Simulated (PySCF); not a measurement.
# What went wrong, or what changed?

The sound run of [Ce(amd)]2+ (singlet in the valence; each metal's 4f electrons, 1 of them, lie in its core potential, out of spins and levels) uses PySCF 2.14.0, RKS r2SCAN, Ce lcecp-1-SVP with ECP47, N def2-SVP, C def2-SVP, H def2-SVP; non-relativistic Hamiltonian with scalar-relativistic core potentials where named; density fitting; no spin-orbit coupling, grid (50, 194), threshold 1e-8 and 55 cycles at the relaxed geometry. This run differs:

```python
mol = gto.M(atom='''
Ce    -0.00000     0.00000    -0.31063
N      1.12997    -0.00000     1.66782
N     -1.12997     0.00000     1.66782
C      0.00000     0.00000     2.38747
H     -0.00000     0.00000     3.49219
H      2.01806    -0.00000     2.17783
H     -2.01806     0.00000     2.17783''',
    basis={'Ce': 'lcecp-1-SVP', 'N': 'def2-SVP', 'C': 'def2-SVP', 'H': 'def2-SVP'},
    ecp={'Ce': 'lcecp-1-SVP'},
    charge=2, spin=0)
mf = dft.RKS(mol, xc='R2SCAN')
mf.grids.atom_grid = (50, 194)  # f atoms: unpruned, at least (60, 302)
mf = mf.density_fit()  # fitting sets: Ce AutoAux, N def2-universal-JKFIT, C def2-universal-JKFIT, H def2-universal-JKFIT
mf.conv_tol = 1e-08; mf.max_cycle = 90
mf.kernel(mf.get_init_guess(key='1e'))
mf.nuc_grad_method().kernel()
```

**Question.** What was changed, and how did it end?

**Answer.** The start was changed to the bare core Hamiltonian. It converged in 13 cycles, 0.000 eV from the sound run, largest force component 0.01 eV/Å. The cycle limit differs too. No harm here: the result survives it.
```
init E= -135.589924041122
cycle= 1 E= -105.982188594758  delta_E= 29.6  |g|= 6.83  |ddm|= 22.4
cycle= 2 E= -132.464839751809  delta_E= -26.5  |g|= 7.94  |ddm|= 20.8
cycle= 3 E= -161.859292733175  delta_E= -29.4  |g|= 4.53  |ddm|= 12.5
cycle= 4 E= -179.978594632902  delta_E= -18.1  |g|= 1.88  |ddm|= 9.79
cycle= 5 E= -180.694194327603  delta_E= -0.716  |g|= 0.944  |ddm|=  3.5
...
cycle= 11 E= -180.905748056943  delta_E= -7.05e-07  |g|= 0.000389  |ddm|= 0.00321
cycle= 12 E= -180.9057481141  delta_E= -5.72e-08  |g|= 3.35e-05  |ddm|= 0.000587
cycle= 13 E= -180.905748114516  delta_E= -4.16e-10  |g|= 2.77e-06  |ddm|= 5.6e-05
Extra cycle  E= -180.905748114519  delta_E= -3.01e-12  |g|= 2.01e-06  |ddm|= 7.01e-06
converged SCF energy = -180.905748114519
```

Run from Python with OMP_NUM_THREADS=2; the lines above give its settings.
It took 4.2 s on 2 threads of AMD EPYC 9B45 (Zen 5) (shared host).

No frequency check is given that shows the relaxed geometry to be a minimum. An lcecp potential fixes the number of 4f electrons, so in runs with it no electron can move into or out of that shell.
